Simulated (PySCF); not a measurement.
**Question.** Give a GFN2-xTB geometry of InChI=1S/C6H9NO2/c1-5(8)4-6(9)2-3-7/h3-4,7,9H,2H2,1H3/p-1/b6-4-,7-3-. (Charge -1.)

**Answer.** 
```
atom  x, y, z in Å
C1     2.4411    1.2871    0.0503
C2     2.0180   -0.0011   -0.6411
O3     2.7820   -0.5300   -1.4655
C4     0.7555   -0.5372   -0.3049
C5    -0.1455   -0.0343    0.6254
O6    -0.0753    0.9750    1.3371
C7    -1.4476   -0.9158    0.7852
C8    -2.3416   -0.6054   -0.3455
N9    -3.3721    0.1294   -0.3591
H10    3.4712    1.5274   -0.2119
H11    2.3387    1.1843    1.1275
H12    1.7848    2.0971   -0.2620
H13    0.4895   -1.4517   -0.8220
H14   -1.1534   -1.9652    0.7842
H15   -1.9117   -0.6504    1.7389
H16   -2.0534   -1.0249   -1.3077
H17   -3.5874    0.5277    0.5581
```

Orientation and origin are arbitrary. Atoms count from 1 in this order. Of the pairs four or more bonds apart, C1···O6 is among the closest relative to their van der Waals radii: 2.84 Å, 88 % of the sum of Bondi's values. C4 (carbon bonded to 2 C and H) is planar (angles 127.0°, 117.8° and 115.2°, sum 360.0°, 0.01 Å off the plane of its three neighbours). C5 (vinylic carbon bearing oxygen) is planar (angles 130.1°, 116.3° and 113.6°, sum 360.0°, 0.00 Å off the plane of its three neighbours). The 5 C–C bonds span 1.389 Å (C4=C5, drawn double in one of several resonance forms) to 1.581 Å (C5–C7, drawn single), a spread of 0.192 Å.

Bonds between heavy atoms (Å): C1–C2 1.522, C2=O3 1.242, C2–C4 1.412, C4=C5 1.389, C5–O6 1.237, C5–C7 1.581, C7–C8 1.475, C8=N9 1.266.

Computed geometry: GFN2-xTB, gas phase.

Point group: C1 (no symmetry element, even within 0.4 Å). No GFN2-xTB frequencies stand behind this structure, so it isn't proved a minimum. Torsions: C1–C2–C4–C5 -2°, C4–C5–C7–C8 -79°, C5–C7–C8–N9 -102°.

One conformer stands for the species.

The PBE0/pcSseg-1 NMR shielding run behind this (17 atoms in its input) took 31 s of wall time on one thread of Arm Neoverse V1, with a peak memory of 0.84 GiB. The host was shared with other jobs.
